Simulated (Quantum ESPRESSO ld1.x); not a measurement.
Results of a calculation; reference values are marked as such.
Question: Np80+, configuration [Ne] 3s2 3p1. Level of theory: Dirac Kohn-Sham, LDA (Slater exchange, Perdew-Zunger correlation), spin-unpolarised, spherical densities, point nucleus; open shells are shared between the two j in proportion to 2j + 1 (ld1.x of Quantum ESPRESSO 7.5). Some entries of the table are withheld. Estimate them.

| orbital | occ. | eigenvalue (eV) | <r^2> (bohr^2) |
|---|---|---|---|
| 1s1/2 | 2 | -126796 | 0.0002533 |
| 2s1/2 | 2 | -29832.9 | 0.003642 |
| 2p1/2 | 2 | (1) | 0.002496 |
| 2p3/2 | 4 | (2) | 0.003596 |
| 3s1/2 | 2 | -12120.4 | 0.02084 |
| 3p1/2 | 0.333333 | (3) | (4) |
| 3p3/2 | 0.666667 | (5) | (6) |

Answer: 
(1) 2p1/2 eigenvalue (eV): -29155.8
(2) 2p3/2 eigenvalue (eV): -25009.6
(3) 3p1/2 eigenvalue (eV): -11880.1
(4) 3p1/2 <r^2> (bohr^2): 0.01833
(5) 3p3/2 eigenvalue (eV): -10738.5
(6) 3p3/2 <r^2> (bohr^2): 0.02276

The calculation behind this needed 0.58 s (wall time) on one thread (processor not recorded).
